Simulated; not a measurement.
Problem. Coulomb parameter of the 4f shell of the dysprosium ion Dy+ in the model configuration [Xe] 4f8 5d2 6s1, as a second difference U = [E(n + 1) + E(n - 1) - 2 E(n)] / (1)^2 with all orbitals relaxed. "Bare": the charge of the atom changes with n. "Screened": the 5d shell takes up the change at fixed total charge, which measures U(4f,4f) + U(5d,5d) - 2 U(4f,5d). Calculated with a radial shooting solver on a logarithmic mesh with Libxc functionals: scalar-relativistic Kohn-Sham, r2SCAN, spin-unpolarised, spherical densities, finite nucleus; meta-GGA in the generalised Kohn-Sham scheme; Fermi nuclear charge, rms radius 5.2218 fm. Estimate both.

Solution. U(bare) = 16.749 eV, U(screened by 5d) = 5.885 eV, against the Slater integral F0(4f,4f) = 32.692 eV with frozen orbitals.

Run times: 5 timed runs behind this took 0.12 to 0.15 s of wall time each (median 0.13 s), on one thread (processor not recorded).
